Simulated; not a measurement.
Reactions of CH$_{5}$FO$_{2}$Si, SMILES `OC[SiH](O)F`.

Calculated with an electronic-structure code (gas phase, PBE0-D4/def2-TZVP geometries, no zero-point term in ΔE). CCSD(T)/CBS is the MP2 limit (def2-TZVPP, def2-QZVPP) plus CCSD(T) − MP2 in def2-TZVPP, frozen cores. This one scheme is used for every species. For Ge outer-core shells are correlated without core-valence functions, which leaves a few kJ/mol of doubt a bond. Scalar relativity is left out up to krypton. Each species was taken in one conformer, which may not be the lowest.

Task: Order these by ΔE at CCSD(T)/CBS, lowest first. (Best estimate.)
A. `OC[SiH](O)F` + `NCS` → `NCSCO` + `O[SiH2]F`
B. `OC[SiH](O)F` + `O[SiH](O)S` → `O[SiH](O)S[SiH](O)F` + CH₃OH
C. `OC[SiH](O)F` + `[OH][GeH3]` → `[OH][GeH2][CH2][SiH](O)F` + H₂O

Result: C (-145.8 kJ/mol), B (-91.1 kJ/mol), A (+8.2 kJ/mol).

Largest T1 diagnostic: 0.012, for `O[SiH](O)S[SiH](O)F`.

Wall-clock times of runs on species here: PBE0-D4/def2-TZVP vibrational analysis (7 runs), 0.8 s to 1.8 min each. They ran on 2 to 4 threads of various Arm Neoverse and Intel Xeon processors (where recorded). Some shared hosts; development build.
